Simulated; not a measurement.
Md89+, 12 electrons, occupied as [Ne] 3s2 (the NIST ground configuration). All-electron calculation, scalar-relativistic Kohn-Sham, LDA (Slater exchange, VWN5 correlation), spin-polarised, spherical densities, finite nucleus; Fermi nuclear charge, rms radius 5.89 fm (estimated from 0.836 A^(1/3) + 0.57 fm). Program: a radial shooting solver on a logarithmic mesh with Libxc functionals.

Unscreened Slater integrals over Kohn-Sham orbitals (cm^-1). They are taken over the spin-up orbitals. Empty in this configuration: 3p.

F0(3s,3s): 1645600
F0(3s,2p): 2139200
G1(3s,2p): 235310
F0(3s,2s): 2125800
G0(3s,2s): 192470
F0(3s,1s): 2544800
G0(3s,1s): 152550
F0(3s,3p): 1623300
G1(3s,3p): 1052300
F0(2p,2p): 4277600
F2(2p,2p): 2002400
F0(2p,2s): 4135200
G1(2p,2s): 2430000
F0(2p,1s): 5887300
G1(2p,1s): 1085400
F0(2p,3p): 2127900
F2(2p,3p): 559110
G0(2p,3p): 229160
G2(2p,3p): 254030
F0(2s,2s): 4066900
F0(2s,1s): 5868500
G0(2s,1s): 660190
F0(2s,3p): 2097900
G1(2s,3p): 186090
F0(1s,1s): 1.8007e+07
F0(1s,3p): 2510200
G1(1s,3p): 287310
F0(3p,3p): 1605900
F2(3p,3p): 794070

The calculation behind this took 0.11 s on one thread (processor not recorded).
